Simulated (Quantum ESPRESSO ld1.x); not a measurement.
Q: All-electron atom: the curium ion Cm2+ in [Rn] 5f7 6f1 (not the ground configuration). All-electron calculation, Dirac Kohn-Sham, PBE, spin-unpolarised, spherical densities, point nucleus; open shells are shared between the two j in proportion to 2j + 1. Program: ld1.x of Quantum ESPRESSO 7.5. Some entries of the table are withheld. Estimate them.

orbital,occ.,eigenvalue (hartree),<r^2> (bohr^2)
1s1/2,2,-4728.23,0.0002309
2s1/2,2,-898.189,0.003379
2p1/2,2,-866.904,(1)
2p3/2,4,-692.542,(2)
3s1/2,2,-230.407,0.02191
3p1/2,2,-216.259,(3)
3p3/2,4,-175.627,(4)
3d3/2,4,(5),0.01916
3d5/2,6,(6),0.02076
4s1/2,2,-60.7652,0.1007
4p1/2,2,-54.3245,0.09996
4p3/2,4,-43.5038,0.1265
4d3/2,4,-33.4160,(7)
4d5/2,6,-31.4582,(8)
4f5/2,6,-18.1765,0.1232
4f7/2,8,-17.6479,0.1271
5s1/2,2,-14.3720,0.4210
5p1/2,2,-11.7954,0.4532
5p3/2,4,-9.10206,0.5736
5d3/2,4,-5.35438,0.7082
5d5/2,6,-4.95262,0.7586
6s1/2,2,(9),2.013
6p1/2,2,-1.97400,2.487
6p3/2,4,-1.52660,3.318
5f5/2,3,-0.95903,1.711
5f7/2,4,-0.90680,1.811
6f5/2,0.428571,-0.22863,38.22
6f7/2,0.571429,-0.22743,38.77

A: 
(1) 2p1/2 <r^2> (bohr^2): 0.002308
(2) 2p3/2 <r^2> (bohr^2): 0.003469
(3) 3p1/2 <r^2> (bohr^2): 0.01961
(4) 3p3/2 <r^2> (bohr^2): 0.02568
(5) 3d3/2 eigenvalue (hartree): -153.755
(6) 3d5/2 eigenvalue (hartree): -145.728
(7) 4d3/2 <r^2> (bohr^2): 0.1245
(8) 4d5/2 <r^2> (bohr^2): 0.1327
(9) 6s1/2 eigenvalue (hartree): -2.73915

Timing: the calculation behind this took 1.1 s of wall time on one thread (processor not recorded).
